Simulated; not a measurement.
Values are calculated unless marked as measured or tabulated.
Coulomb parameter of the 6d shell of neutral copernicium in the model configuration [Rn] 5f14 6d8.5 7s2 7p1.5, as a second difference U = [E(n + 0.5) + E(n - 0.5) - 2 E(n)] / (0.5)^2 with all orbitals relaxed. "Bare": the charge of the atom changes with n. "Screened": the 7p shell takes up the change at fixed total charge, which measures U(6d,6d) + U(7p,7p) - 2 U(6d,7p). Level of theory: scalar-relativistic Kohn-Sham, r2SCAN, spin-unpolarised, spherical densities, finite nucleus; meta-GGA in the generalised Kohn-Sham scheme; Fermi nuclear charge, rms radius 6.07 fm (estimated from 0.836 A^(1/3) + 0.57 fm) (a radial shooting solver on a logarithmic mesh with Libxc functionals).

case                       configuration  E - E(n) (eV)
start          [Rn] 5f14 6d8.5 7s2 7p1.5          0.000
bare +0.5        [Rn] 5f14 6d9 7s2 7p1.5         -5.860
bare -0.5        [Rn] 5f14 6d8 7s2 7p1.5          8.145
screened +0.5      [Rn] 5f14 6d9 7s2 7p1         -5.366
screened -0.5      [Rn] 5f14 6d8 7s2 7p2          5.891

U(bare) = 9.140 eV, U(screened by 7p) = 2.103 eV, against the Slater integral F0(6d,6d) = 14.803 eV with frozen orbitals. The step up makes a negative ion, whose loosely bound charge lowers the bare value.

Run times: 5 timed runs behind this needed 0.22 to 0.45 s of wall time each (median 0.23 s), on one thread (processor not recorded).
